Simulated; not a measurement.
Reactions of `N[SiH](F)BCl`.

Isolated molecules relaxed with PBE0-D4/def2-TZVP; ΔE leaves out vibrations. CBS: MP2 limit from def2 TZ/QZ plus the TZ coupled-cluster correction, frozen cores. This one scheme is used for every species. def2 core potentials past Kr. For Sb outer-core shells are correlated without core-valence functions, which leaves a few kJ/mol of doubt a bond. Each species was taken in one conformer, which may not be the lowest.

Task: Order these by ΔE at CCSD(T)/CBS, lowest first. (An estimate is asked.)
A. `N[SiH](F)BCl` + `OCF` → `OC(F)BCl` + `N[SiH2]F`
B. `N[SiH](F)BCl` + `CBO` → `CBO[SiH](N)F` + `BCl`
C. `N[SiH](F)BCl` + H₂ → `BCl` + `N[SiH2]F`
D. `N[SiH](F)BCl` + `OCS` → `SCOBCl` + `N[SiH2]F`
E. `N[SiH](F)BCl` + `BB(C)C[SiH3]` → `B[SiH](F)BCl` + `CB(N)C[SiH3]`
F. `N[SiH](F)BCl` + `CC(O)(O)F` → `N[SiH](O)F` + `CC(O)(F)BCl`
G. `N[SiH](F)BCl` + `[OH][SbH2]` → `N[SiH](F)[O][SbH2]` + `BCl`
H. `N[SiH](F)BCl` + CH₃SH → `CS[SiH](N)F` + `BCl`

Result: D (-173.4 kJ/mol), G (-159.7 kJ/mol), F (-145.6 kJ/mol), B (-134.1 kJ/mol), H (-91.5 kJ/mol), E (-53.0 kJ/mol), C (-43.5 kJ/mol), A (-9.4 kJ/mol).

Largest T1 diagnostic: 0.014, for `[OH][SbH2]`.

Wall times of runs on species here: PBE0-D4/def2-TZVP vibrational analysis (13 runs), 0.15 s to 4.4 min each. They ran on 2 to 4 threads of various AMD EPYC, Arm Neoverse and Intel Xeon processors (where recorded). Some shared hosts; development build.
